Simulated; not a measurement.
**C2H5ClSi+: structure from calculated spectroscopic constants**

These gas-phase data were calculated for one isomer of C2H5ClSi+ at PBE0-D3(BJ)/def2-SVP (harmonic, unscaled wavenumbers; equilibrium rotational constants with average atomic masses):

* rotational constants: 5.973, 3.488, 2.233 GHz
* all wavenumbers above 1500 cm⁻¹: 3275, 3186, 3154, 3146, 3048

Candidates:

(1) the doublet with the links of `C[CH][SiH+]Cl`
(2) the doublet with the links of `[CH2][Si+](C)Cl`

**Question.** Assign the data to one candidate and say why.

**Answer.** Candidate (2). No mode falls between 2000 and 2380 cm⁻¹, where the Si–H stretch of (1) would stand.

The same quantities for all candidates:

```
     rotational constants (GHz)   wavenumbers above 1500 cm⁻¹  E above the lowest, PBE0-D3(BJ)/def2-SVP (kcal/mol)
(1)         8.636, 2.606, 2.026  3191, 3159, 3066, 3007, 2349                                                  8.9
(2)         5.973, 3.488, 2.233  3275, 3186, 3154, 3146, 3048                                                  0.0
```

Harmonic stretches to hydrogen usually lie a few per cent above observed fundamentals. Each candidate is one conformer. Open shells are spin-unrestricted. Programs: an electronic-structure code.

Timing: 4 timed runs behind this (inputs of 9 atoms) took 20 s to 1.8 min of wall time each, on 2 threads of Intel Xeon 6975P-C (Granite Rapids). Launch command: `dft run input.yaml --threads 2 --pin off --max-ram 4350MiB --events-out events.jsonl --progress --plain --runs-dir runs`. The hosts were shared, so the times are rough. The program was a development build.
